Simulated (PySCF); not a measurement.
## Substituent effects on heavy-element NMR

GIAO PBE0/pcSseg-1 with x2c-TZVPall-2c (s decontracted) on the heavy atoms, X2C, PBE0-D3(BJ)/def2-SVP geometries, gas phase, PySCF. M is the heaviest atom of each compound, L the lightest kind of atom bonded to it; the spin change is spin–orbit less spin-free X2C; one conformer each, equivalent atoms averaged; a dash stands where the basis or a missing run makes a value unusable.

Known, with spin–orbit coupling:
```csv
compound,M,"σ(M), ppm",L,"σ(L), ppm","spin change at L, ppm","size of Vzz(M), au","ρ(M) less the first compound's, bohr⁻³"
Hf(C5H4CN)Cl3,Hf,7677,C,82.8,-0.9,1.58,–
```

Question: Fill in the table for: Hf(C5H4SH)Cl3.

Answer: 
| compound | M | σ(M), ppm | L | σ(L), ppm | spin change at L, ppm | size of Vzz(M), au | ρ(M) less the first compound's, bohr⁻³ |
| --- | --- | --- | --- | --- | --- | --- | --- |
| Hf(C5H4SH)Cl3 | Hf | 7703 | C | 61.0 | +1.6 | 1.28 | -0.6 |

Cost: 4 timed runs behind this (inputs of 15 atoms) needed 5.6 to 26 min of wall time each, on one thread of Arm Neoverse V1 or Arm Neoverse V2. The hosts were shared, so the times are rough.
